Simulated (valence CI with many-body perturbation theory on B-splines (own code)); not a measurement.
Bh25+: electric-dipole lines

Computed by valence CI with perturbative core correlation (CI+MBPT): four valence electrons over a frozen Dirac-Fock core [Xe] 4f14 5d10, a basis of 8 s, 8 p, 9 d, 9 f, 6 g, 3 h, 2 i functions for each j, with the one-electron correlation potential Σ1 (screened to all orders), the two-electron term Σ2, the three-electron term Σ3, Breit, model QED; selected single and double excitations, second order for the rest (own B-spline code, finite nucleus).

No measured spectrum was set against this ion. As an estimate, terms of the open shell hold to a few per cent of their energy, and close levels can change places; configurations with another count of f electrons can be misplaced by thousands of cm⁻¹. Core correlation moves these levels by up to 21000 cm⁻¹, and in measured spectra 5 to 20 % of such shifts remained as error; rates that hang on mixing are uncertain with them. The start configuration was taken from a lighter ion of the sequence.

Lines 151 to 191 of 191 in falling wavelength, among levels below 16.685 eV, chosen from the strongest by gf and those to the six lowest levels. Wavelengths and rates use the calculated energies, so an error of 2000 cm⁻¹ moves a line at 125.5 nm by 2.5 % and its rate by three times that or more. Electric multipoles are in the length gauge, E1 and E2 with the static RPA response of the core. Weak lines are less certain than strong ones. Lines between different terms over intervals too small for the method are left out, as are lines whose strength nearly cancels. Where a level lies close to another of its J and parity, the split of strength between their lines is uncertain. The highest levels of a list are the least certain.

Levels are named by their leading jj configuration (3d3/2^4 stands for four electrons in 3d with j = 3/2), which in mixed levels can hold well under half, so a name can repeat and another be missing. Letters in brackets count levels of one name in rising energy.

```csv
λ vac (nm),Upper,Lower,A (s⁻¹),log gf,Branch %
125.5,(5f7/2^2 6s^2) J=4,(5f5/2^3 6s) J=5,1.89e+02,-6.40,3.1
123.6,(5f7/2^2 6s^2) J=6,(5f5/2^3 6s) J=5,1.88e+02,-6.25,3.9
122.9,(5f7/2^2 6s^2) J=2,(5f5/2^3 6s) J=2 [a],8.20e+02,-6.03,4.2
122.8,(5f5/2^2 5f7/2 6s) J=3 [c],(5f5/2^2 6s^2) J=2,2.34e+04,-4.43,70.9
122.3,(5f5/2^3 5f7/2) J=1,(5f5/2^3 6s) J=1,5.95e+03,-5.40,12.6
121.6,(5f5/2^3 5f7/2) J=5,(5f5/2^3 6s) J=5,1.95e+03,-5.32,49.8
120.1,(5f5/2^3 5f7/2) J=3 [a],(5f5/2^3 6s) J=2 [a],1.51e+03,-5.64,4.2
119.9,(5f5/2 5f7/2^2 6s) J=6 [b],(5f5/2 5f7/2 6s^2) J=5,1.01e+04,-4.55,72.7
119.1,(5f5/2^3 5f7/2) J=2 [a],(5f5/2^3 6s) J=2 [a],1.70e+04,-4.74,14.0
117.7,(5f5/2^2 5f7/2 6s) J=2 [c],(5f5/2^2 6s^2) J=2,3.29e+03,-5.47,16.3
116.5,(5f5/2^2 5f7/2 6s) J=4 [b],(5f5/2^2 6s^2) J=4,2.55e+04,-4.33,87.6
116.3,(5f5/2^3 5f7/2) J=3 [b],(5f5/2^3 6s) J=2 [a],1.98e+04,-4.55,23.9
116.3,(5f7/2^2 6s^2) J=2,(5f5/2^3 6s) J=1,5.78e+02,-6.23,3.0
115.3,(5f5/2^2 5f7/2 6s) J=1 [b],(5f5/2^2 6s^2) J=2,4.71e+01,-7.55,0.3
112.8,(5f5/2^3 5f7/2) J=2 [a],(5f5/2^3 6s) J=1,7.51e+04,-4.15,61.8
112.0,(5f5/2^2 5f7/2 6s) J=3 [b],(5f5/2^2 6s^2) J=4,2.24e+03,-5.53,22.6
111.8,(5f5/2^2 5f7/2 6s) J=4 [c],(5f5/2^2 6s^2) J=4,4.92e+03,-5.08,59.2
110.4,(5f5/2^3 5f7/2) J=2 [b],(5f5/2^3 6s) J=2 [a],1.85e+03,-5.77,6.4
110.2,(5f7/2^2 6s^2) J=4,(5f5/2^3 6s) J=4,6.68e+02,-5.96,11.0
110.2,(5f5/2^4) J=0,(5f5/2^3 6s) J=1,4.20e+04,-5.12,89.9
109.0,(5f5/2^2 5f7/2 6s) J=3 [d],(5f5/2^2 6s^2) J=2,2.34e+04,-4.53,54.1
107.2,(5f5/2^3 5f7/2) J=5,(5f5/2^3 6s) J=4,2.51e-02,-10.32,0.0
105.6,(5f5/2^3 5f7/2) J=4,(5f5/2^3 6s) J=5,6.04e+03,-5.04,15.7
105.4,(5f5/2^2 5f7/2 6s) J=3 [c],(5f5/2^2 6s^2) J=4,5.30e+03,-5.21,16.0
105.0,(5f5/2^3 5f7/2) J=2 [b],(5f5/2^3 6s) J=1,9.91e+03,-5.09,34.1
104.1,(5f5/2^2 5f7/2 6s) J=1 [c],(5f5/2^2 6s^2) J=2,3.01e+05,-3.83,91.9
103.3,(5f5/2^2 5f7/2 6s) J=2 [d],(5f5/2^2 6s^2) J=2,1.73e+04,-4.86,53.8
102.3,(5f5/2^3 5f7/2) J=6,(5f5/2^3 6s) J=5,1.72e+02,-6.45,4.1
99.37,(5f5/2^2 5f7/2 6s) J=5 [c],(5f5/2^2 6s^2) J=4,5.09e+04,-4.08,66.9
95.08,(5f5/2^2 5f7/2 6s) J=3 [d],(5f5/2^2 6s^2) J=4,1.35e+04,-4.89,31.1
94.60,(5f5/2^3 5f7/2) J=4,(5f5/2^3 6s) J=4,1.25e+04,-4.82,32.7
91.46,(5f5/2^2 5f7/2 6s) J=5 [d],(5f5/2^2 6s^2) J=4,4.18e+04,-4.24,78.3
87.84,(5f5/2^3 5f7/2) J=3 [a],(5f5/2^3 6s) J=4,1.31e+02,-6.97,0.4
87.03,(5f5/2^2 5f7/2 6s) J=4 [d],(5f5/2^2 6s^2) J=4,9.88e+04,-4.00,76.5
85.77,(5f5/2^3 5f7/2) J=3 [b],(5f5/2^3 6s) J=4,1.82e+02,-6.85,0.2
85.74,(5f5/2 5f7/2^2 6s) J=2,(5f5/2^2 6s^2) J=2,5.22e+02,-6.54,0.8
85.29,(5f5/2 5f7/2^2 6s) J=3,(5f5/2^2 6s^2) J=2,5.56e+04,-4.37,41.4
81.74,(5f5/2 5f7/2^2 6s) J=5,(5f5/2^2 6s^2) J=4,5.49e+03,-5.22,18.3
80.49,(5f5/2 5f7/2^2 6s) J=4 [a],(5f5/2^2 6s^2) J=4,7.20e+03,-5.20,14.4
76.51,(5f5/2 5f7/2^2 6s) J=3,(5f5/2^2 6s^2) J=4,5.50e+04,-4.47,41.0
76.10,(5f5/2 5f7/2^2 6s) J=4 [b],(5f5/2^2 6s^2) J=4,2.76e+04,-4.67,67.8
```

Time and hardware: the calculation behind this took 8 min (wall time) on one thread of Arm Neoverse V1. The host was shared, so the time is rough.
